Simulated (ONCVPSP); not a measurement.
## How hard is this Ir ONCV potential?

ONCVPSP 4.0.1 input, shortened (lines: element, Z, core and valence counts, functional; n l f; lmax; l rc ep ncon nbas qcut; lloc lpopt rc5 dvloc0; l nproj debl; icmod fcfact rcfact), revPBE, non-relativistic:

```
  Ir 77.00   11    4  -102130      upf
    1    0    2.00
    2    0    2.00
    2    1    6.00
    3    0    2.00
    3    1    6.00
    3    2   10.00
    4    0    2.00
    4    1    6.00
    4    2   10.00
    4    3   14.00
    5    0    2.00
    5    1    6.00
    5    2    7.00
    6    0    1.50
    6    1    0.50
    3
    0    2.20    0.00    4    7    2.90
    1    2.30    0.00    3    6    7.30
    2    2.05    0.00    4    8    7.20
    3    2.35    0.34    4    7    4.60
    4    5    1.85    2.00
    0    2    3.60
    1    2    1.90
    2    2    2.50
    3    1    0.80
    3    4.00    1.60
```

Question: For each optimised wave give the share of its norm inside rc, the residual kinetic energy above qcut (Ha) and the cutoffs (Ha) for errors of 10, 1, 0.1 and 0.01 mHa per electron.

Answer:

| wave | norm inside rc | residual KE | 10 mHa | 1 mHa | 0.1 mHa | 0.01 mHa |
| --- | --- | --- | --- | --- | --- | --- |
| 6s | 0.174 | 1.4e-03 | 2.0 | 10.2 | 24.2 | 34.0 |
| s projector 2 | 0.135 | 2.3e-01 | 28.2 | 35.9 | 47.0 | 67.8 |
| 5p | 0.987 | 1.9e-09 | 10.4 | 13.2 | 15.8 | 18.1 |
| 6p | 0.063 | 1.0e-09 | 6.7 | 10.0 | 12.7 | 15.1 |
| 5d | 0.768 | 7.4e-07 | 13.8 | 17.7 | 20.9 | 23.2 |
| d projector 2 | 0.148 | 1.9e-06 | 14.3 | 18.3 | 21.4 | 24.1 |
| f projector 1 | 0.034 | 6.5e-05 | 2.9 | 6.7 | 10.0 | 28.0 |

The occupied waves need 18 Ha and 24 Ha for 1 and 0.1 mHa. Note: no bound ghost flagged; GHOST(+) flagged for s at 52.6 eV.

Timing: the ONCVPSP run behind this took 4.4 s of wall time on one thread (processor not recorded).
